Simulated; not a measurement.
Species: meta-carborane (charge 0, multiplicity 1).

Calculation: B3LYP-D3(BJ)/def2-SVP. No frequencies were computed at this level.

Input:
```yaml
crystal:
  periodic: [false, false, false]
  atoms:
    - { symbol: C, position_ang: [-0.734959, 1.184705, 0.665578] }
    - { symbol: B, position_ang: [0.534656, 1.537498, -0.418365] }
    - { symbol: C, position_ang: [-0.484567, -1.417379, 0.378218] }
    - { symbol: B, position_ang: [1.032987, -0.903997, 0.985498] }
    - { symbol: B, position_ang: [-1.013749, 0.907669, -1.001963] }
    - { symbol: B, position_ang: [0.864062, 0.847873, 1.178926] }
    - { symbol: B, position_ang: [-0.473857, -0.219511, 1.574547] }
    - { symbol: B, position_ang: [0.806348, -1.281589, -0.729476] }
    - { symbol: B, position_ang: [-0.845122, -0.844255, -1.195128] }
    - { symbol: B, position_ang: [0.51016, 0.227748, -1.618] }
    - { symbol: B, position_ang: [1.681452, 0.190394, -0.257869] }
    - { symbol: B, position_ang: [-1.632898, -0.182449, 0.228656] }
    - { symbol: H, position_ang: [-1.255714, 2.008867, 1.1364] }
    - { symbol: H, position_ang: [0.800546, 2.666276, -0.61619] }
    - { symbol: H, position_ang: [-0.830359, -2.406926, 0.649028] }
    - { symbol: H, position_ang: [1.64126, -1.635297, 1.676761] }
    - { symbol: H, position_ang: [-1.761031, 1.612365, -1.574272] }
    - { symbol: H, position_ang: [1.337914, 1.513678, 2.024376] }
    - { symbol: H, position_ang: [-0.92438, -0.381206, 2.64636] }
    - { symbol: H, position_ang: [1.276002, -2.270071, -1.161126] }
    - { symbol: H, position_ang: [-1.457675, -1.536556, -1.92179] }
    - { symbol: H, position_ang: [0.854898, 0.3838, -2.731685] }
    - { symbol: H, position_ang: [2.837842, 0.32075, -0.429001] }
    - { symbol: H, position_ang: [-2.763816, -0.322388, 0.510416] }
basis:
  gaussian: { orbitals: def2-svp }
hamiltonian:
  xc: b3lyp
  dispersion: d3bj
relax:
  max_steps: 150
```

Output:

```
Functional definition: B3LYP
2604 factors; integrals over basis functions are off by at most 3.4e-4 eV
mean field evaluation 1: about -9021.3104 eV, gradient 5.6e1 eV
mean field evaluation 2: about -9010.9853 eV, gradient 8.8e1 eV
mean field evaluation 4: about -9030.8406 eV, gradient 2.0e0 eV
mean field evaluation 8: about -9031.0215 eV, gradient 1.7e-1 eV
mean field evaluation 16: about -9031.0216 eV, gradient 1.9e-5 eV
mean field -9031.02159543 eV, -331.8839221858 hartree, gradient 2.0e-5 eV, S^2 0.000000; 0 other end points of the search recorded, 0 dependent functions left out
reference -9031.02194699 eV, -331.8839351053 hartree; 37, 37 occupied and 191, 191 virtual orbitals, 2604 factors
relax step   1: F+E_penalty+E_count = -9032.80895324 eV  Δ(F+E_penalty+E_count) = +0.000e0 eV  max|allowed force component| = 7.096e-1 eV/Å  Δτ_max = 0.0000 Å  (28 SCF iters, accepted)
these checks for a lower state are left out or cut short: starts, cluster_reference, orbital_swaps, neighbouring_geometries, increment
2604 factors; integrals over basis functions are off by at most 3.5e-4 eV
mean field -9031.08921820 eV, -331.8864072765 hartree, gradient 9.3e-6 eV, S^2 0.000000; 0 other end points of the search recorded, 0 dependent functions left out
reference -9031.08957283 eV, -331.8864203090 hartree; 37, 37 occupied and 191, 191 virtual orbitals, 2604 factors
relax step   2: F+E_penalty+E_count = -9032.87114110 eV  Δ(F+E_penalty+E_count) = -6.219e-2 eV  max|allowed force component| = 1.577e-1 eV/Å  Δτ_max = 0.0252 Å  (31 SCF iters, accepted)
these checks for a lower state are left out or cut short: starts, cluster_reference, orbital_swaps, neighbouring_geometries, increment
2604 factors; integrals over basis functions are off by at most 3.5e-4 eV
mean field -9031.09558451 eV, -331.8866412345 hartree, gradient 9.6e-6 eV, S^2 0.000000; 0 other end points of the search recorded, 0 dependent functions left out
reference -9031.09594042 eV, -331.8866543138 hartree; 37, 37 occupied and 191, 191 virtual orbitals, 2604 factors
relax step   3: F+E_penalty+E_count = -9032.87523978 eV  Δ(F+E_penalty+E_count) = -4.099e-3 eV  max|allowed force component| = 3.289e-2 eV/Å  Δτ_max = 0.0083 Å  (32 SCF iters, accepted)
these checks for a lower state are left out or cut short: starts, cluster_reference, orbital_swaps, neighbouring_geometries, increment
2604 factors; integrals over basis functions are off by at most 3.5e-4 eV
mean field evaluation 32: about -9030.9244 eV, gradient 5.0e-1 eV
mean field -9031.09601918 eV, -331.8866572083 hartree, gradient 2.1e-5 eV, S^2 0.000000; 0 other end points of the search recorded, 0 dependent functions left out
reference -9031.09637508 eV, -331.8866702872 hartree; 37, 37 occupied and 191, 191 virtual orbitals, 2604 factors
relax step   4: F+E_penalty+E_count = -9032.87533629 eV  Δ(F+E_penalty+E_count) = -9.651e-5 eV  max|allowed force component| = 3.551e-3 eV/Å  Δτ_max = 0.0016 Å  (25 SCF iters, accepted)
2604 factors; integrals over basis functions are off by at most 3.5e-4 eV
mean field -9031.09601918 eV, -331.8866572083 hartree, gradient 2.1e-5 eV, S^2 0.000000; 1 other end points of the search recorded, 0 dependent functions left out
reference -9031.09637508 eV, -331.8866702872 hartree; 37, 37 occupied and 191, 191 virtual orbitals, 2604 factors
Total energy: -9032.87569219 eV, -331.9520589848 hartree
Atom 0 at    -0.727853     1.172045     0.658902 Å, force     0.002958     0.002314    -0.001813 eV/Å
Atom 1 at     0.540626     1.544155    -0.423198 Å, force    -0.001753    -0.001146     0.001583 eV/Å
Atom 2 at    -0.479837    -1.402488     0.374774 Å, force     0.002394    -0.001025    -0.002822 eV/Å
Atom 3 at     1.036485    -0.904895     0.988444 Å, force     0.000479    -0.003081     0.003071 eV/Å
Atom 4 at    -1.016354     0.908705    -1.005763 Å, force    -0.003551     0.002465    -0.000348 eV/Å
Atom 5 at     0.867669     0.848683     1.182025 Å, force    -0.000439     0.002515     0.003508 eV/Å
Atom 6 at    -0.479172    -0.220903     1.583499 Å, force     0.002658     0.000458    -0.001691 eV/Å
Atom 7 at     0.813280    -1.285863    -0.735641 Å, force    -0.001972     0.000487     0.001599 eV/Å
Atom 8 at    -0.847452    -0.844875    -1.199260 Å, force    -0.002928    -0.003161    -0.000680 eV/Å
Atom 9 at     0.511203     0.227685    -1.616486 Å, force    -0.000481    -0.000115     0.000663 eV/Å
Atom 10 at     1.680113     0.190439    -0.259107 Å, force    -0.000731    -0.000116     0.000372 eV/Å
Atom 11 at    -1.642563    -0.183854     0.232523 Å, force     0.002114     0.000208    -0.002392 eV/Å
Atom 12 at    -1.257522     1.994430     1.137516 Å, force     0.000353     0.000991     0.000030 eV/Å
Atom 13 at     0.815247     2.688602    -0.628271 Å, force    -0.000782     0.000178     0.000599 eV/Å
Atom 14 at    -0.834743    -2.393654     0.653285 Å, force     0.000136    -0.000904    -0.000462 eV/Å
Atom 15 at     1.653711    -1.634943     1.704136 Å, force     0.000251     0.001359     0.000047 eV/Å
Atom 16 at    -1.785814     1.609698    -1.591156 Å, force     0.000288    -0.001269    -0.000475 eV/Å
Atom 17 at     1.350915     1.509746     2.051290 Å, force     0.000328    -0.001220    -0.000340 eV/Å
Atom 18 at    -0.926264    -0.384458     2.675380 Å, force     0.001770     0.000083     0.000563 eV/Å
Atom 19 at     1.294420    -2.286132    -1.177439 Å, force    -0.000635    -0.000446     0.000620 eV/Å
Atom 20 at    -1.482909    -1.534988    -1.938247 Å, force     0.000110     0.001300    -0.000055 eV/Å
Atom 21 at     0.851455     0.385928    -2.752721 Å, force    -0.001188    -0.000052    -0.001110 eV/Å
Atom 22 at     2.858192     0.321948    -0.422435 Å, force     0.000908     0.000033     0.001355 eV/Å
Atom 23 at    -2.792831    -0.325011     0.507849 Å, force    -0.000290     0.000145    -0.001825 eV/Å
Dipole moment:    -0.423224    -0.080756     0.362244 e Å
```

Cost: about 3 core-minutes (a rough figure).
